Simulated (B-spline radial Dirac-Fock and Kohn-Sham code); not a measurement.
## Compton profile of Rn⁷⁸⁺

System: radon as Rn⁷⁸⁺, [He] 2s2 2p4.

Level of theory: the impulse approximation on Dirac-Fock orbitals of the configuration average with a finite nucleus; an atomic code on a B-spline grid. pz is in atomic units of momentum; subshell profiles are per electron, for a selection of subshells; open shells are spread over both j values by their weights.

| pz | J total | J 1s1/2 | J 2p1/2 | J 2p3/2 |
| --- | --- | --- | --- | --- |
| 0 | 0.1341 | 0.00821 | 0.0138 | 0.0159 |
| 1.2 | 0.1338 | 0.00821 | 0.0138 | 0.0159 |
| 1.4 | 0.1337 | 0.00821 | 0.0138 | 0.0159 |
| 1.6 | 0.1336 | 0.00821 | 0.0138 | 0.0159 |
| 1.8 | 0.1335 | 0.00820 | 0.0138 | 0.0159 |
| 2 | 0.1333 | 0.00820 | 0.0138 | 0.0159 |
| 2.5 | 0.1329 | 0.00820 | 0.0138 | 0.0159 |
| 3 | 0.1323 | 0.00819 | 0.0138 | 0.0159 |
| 4 | 0.1310 | 0.00817 | 0.0138 | 0.0159 |
| 5 | 0.1293 | 0.00815 | 0.0138 | 0.0158 |
| 7 | 0.1248 | 0.00808 | 0.0137 | 0.0158 |
| 10 | 0.1160 | 0.00795 | 0.0136 | 0.0155 |
| 15 | 0.09778 | 0.00764 | 0.0128 | 0.0143 |
| 20 | 0.07839 | 0.00724 | 0.0115 | 0.0122 |
| 30 | 0.04668 | 0.00625 | 0.00778 | 0.00732 |
| 40 | 0.02786 | 0.00516 | 0.00454 | 0.00369 |
| 60 | 0.01183 | 0.00323 | 0.00134 | 0.000811 |
| 100 | 0.003234 | 0.00114 | 0.000155 | 5.61e-05 |

J(0) = 0.1341. The 2s1/2 subshell gives the largest part, 42 %.

Mean momentum ⟨p⟩ by subshell (a.u.): 1s1/2 98.5, 2s1/2 36.1, 2p1/2 46.8, 2p3/2 39.4.

Values without a named source are computed, but for edge energies of neutral atoms, which are taken from tables.
